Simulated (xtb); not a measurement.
Cl₃Ga, singlet, at a GFN2-xTB geometry (such geometries of metal compounds can be far from the true shape).

The xtb input:
```
$ xtb mol.xyz --gfn 0 --json

# file mol.xyz
4

Ga     0.00000000     0.00000000    -0.00000000
Cl    -1.75999983    -1.10581726    -0.20820478
Cl     0.10032532     1.95214694    -0.73677512
Cl     1.65967451    -0.84632969     0.94497990
```

What does this run give for the total energy, partial charges in atom order?


| Item | Value |
|---|---|
| total energy | -14.1972 Eh |
| partial charges in atom order | Ga1 0.75, Cl2 -0.25, Cl3 -0.25, Cl4 -0.25 |
